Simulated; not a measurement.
Reactions of `C=[C](C)[AlH][CH3]`.

Computed with an electronic-structure code on PBE0-D4/def2-TZVP structures; ΔE is electronic, products minus reactants. CCSD(T)/CBS is the MP2 limit (def2-TZVPP, def2-QZVPP) plus CCSD(T) − MP2 in def2-TZVPP, frozen cores. This one scheme is used for every species. Functionals use def2-TZVPP. def2 core potentials past Kr. For Br, In, Se, Sn, W outer-core shells are correlated without core-valence functions, which leaves a few kJ/mol of doubt a bond. Scalar relativity is left out up to krypton. Each species was taken in one conformer, which may not be the lowest.

```
                                                                                                   reaction  CCSD(T)/CBS(def2) (kJ/mol)
                                                  `C=[C](C)[AlH][CH3]` + `NBO` → `[CH3][AlH][O]BN` + `C=CC`                        -144
                                                     `C=[C](C)[AlH][CH3]` + H–F → `C=C(C)F` + `[CH3][AlH2]`                          69
                    `C=[C](C)[AlH][CH3]` + `[OH][In]([Cl])[Br]` → `C[O][In]([Cl])[Br]` + `C=[CH][AlH][CH3]`                          67
                                                   `C=[C](C)[AlH][CH3]` + `BN` → `BNC(=C)C` + `[CH3][AlH2]`                          40
                                                    `C=[C](C)[AlH][CH3]` + `BO` → `B[O][AlH][CH3]` + `C=CC`                           ?
                                  `C=[C](C)[AlH][CH3]` + `[SeH][SnH3]` → `C[Se][SnH3]` + `C=[CH][AlH][CH3]`                           ?
`C=[C](C)[AlH][CH3]` + `[O]=[W]([OH])([OH])([Cl])[Cl]` → `C[O][W](=[O])([OH])([Cl])[Cl]` + `C=[C](C)[AlH2]`                          79
                                               `C=[C](C)[AlH][CH3]` + `C[SeH]` → `[CH3][AlH][Se]C` + `C=CC`                        -124
                                           `C=[C](C)[AlH][CH3]` + `COB(O)F` → `COB(F)OC` + `C=[C](C)[AlH2]`                           ?
```

Question: Fill in the missing values. (Best estimate.)

Answer: the program gave: `C=[C](C)[AlH][CH3]` + `BO` → `B[O][AlH][CH3]` + `C=CC`: -141.5 kJ/mol; `C=[C](C)[AlH][CH3]` + `[SeH][SnH3]` → `C[Se][SnH3]` + `C=[CH][AlH][CH3]`: +14.2 kJ/mol; `C=[C](C)[AlH][CH3]` + `COB(O)F` → `COB(F)OC` + `C=[C](C)[AlH2]`: +100.1 kJ/mol.

Largest T1 diagnostic: 0.021, for `C[O][W](=[O])([OH])([Cl])[Cl]`.

Wall times of runs on species here (2 to 14 atoms): PBE0-D4/def2-TZVPP single point (23 runs), 0.15 to 9.6 s each on 2 to 4 threads, plus one NVIDIA H100 GPU for one of the runs; PBE0-D4/def2-TZVP relaxation (23 runs), 0.76 s to 3.1 min each on 2 to 4 threads, plus one NVIDIA H100 GPU for 3 of the runs; CCSD(T)/def2-QZVPP single point (5 runs), 0.75 s to 6.2 min each on 2 threads, plus one NVIDIA H100 GPU for one of the runs; PBE0-D4/def2-TZVP vibrational analysis (18 runs), 1.2 s to 3.6 min each on 2 to 4 threads, plus one NVIDIA H100 GPU for one of the runs. They ran on various AMD EPYC and Arm Neoverse processors (where recorded). Some hosts and some GPUs were shared with other jobs. The program was a development build.
